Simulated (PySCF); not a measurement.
All of these have the formula C6H9NO. Level of theory: PySCF, TDDFT B3LYP/def2-SVPD, vertical, gas phase, core orbitals frozen in the response. Geometries: GFN2-xTB; one conformer of each isolated species. Triplets are in the Tamm–Dancoff approximation.

Question: Rank by computed lowest singlet excitation energy, lowest first.
A. `N#C[C@H]1CCCOC1`
B. `C1OC[C@H](CC=1)/C=N\[H]`
C. `N#CC[C@@H]1CCCO1`
D. `C=N/C=C\CC(C)=O`
E. `C=C=CC(=O)N(C)C`

Answer: D (4.03 eV), E (4.82 eV), B (5.10 eV), C (6.45 eV), A (6.95 eV).

```
               SMILES  S1 (eV)  LUMO (eV)  T1 (eV)  α (au)  HOMO (eV)    S1 mainly
      C=N/C=C\CC(C)=O     4.03      -1.86     3.08    90.1      -6.68    H→L (71%)
      C=C=CC(=O)N(C)C     4.82      -0.91     4.19    87.8      -6.83  H-1→L (92%)
[H]/N=C\[C@H]1CC=COC1     5.10      -0.39     4.32    78.8      -6.49  H-1→L (85%)
     N#CC[C@@H]1CCCO1     6.45      -0.04     6.20    74.3      -7.40    H→L (98%)
      N#C[C@H]1CCCOC1     6.95       0.14     6.46    76.0      -7.67    H→L (97%)
```

H and L stand for HOMO and LUMO.

- `C=N/C=C\CC(C)=O`: Löwdin shares by element: HOMO oxygen 38%, carbon 31% or more (atoms not listed hold the other 31%); LUMO carbon 54% or more, nitrogen 19% (atoms not listed hold the other 27%).
- `C=C=CC(=O)N(C)C`: Löwdin shares by element: HOMO nitrogen 41%, oxygen 28%, carbon 13% or more (atoms not listed hold the other 18%); LUMO carbon 57% or more, oxygen 11% (atoms not listed hold the other 32%).
- `[H]/N=C\[C@H]1CC=COC1`: Löwdin shares by element: HOMO carbon 61% or more, oxygen 24% (atoms not listed hold the other 15%); LUMO carbon 41% or more, nitrogen 36%, hydrogen 5% or more (atoms not listed hold the other 18%).
- `N#CC[C@@H]1CCCO1`: Löwdin shares by element: HOMO oxygen 55%, carbon 18% or more, hydrogen 7% or more (atoms not listed hold the other 21%); LUMO carbon 24% or more, hydrogen 21% or more (atoms not listed hold the other 55%).
- `N#C[C@H]1CCCOC1`: Löwdin shares by element: HOMO oxygen 52%, carbon 24% or more (atoms not listed hold the other 24%); LUMO carbon 37% or more (atoms not listed hold the other 63%).

Cost: 5 timed runs behind this (TDDFT B3LYP/def2-SVPD; inputs of 17 atoms) took 53 s to 2.3 min of wall time each (median 82 s), on one thread of Arm Neoverse V1 or Intel Xeon at 2.5 GHz (where recorded). Some hosts were shared with other jobs, which can slow a run.
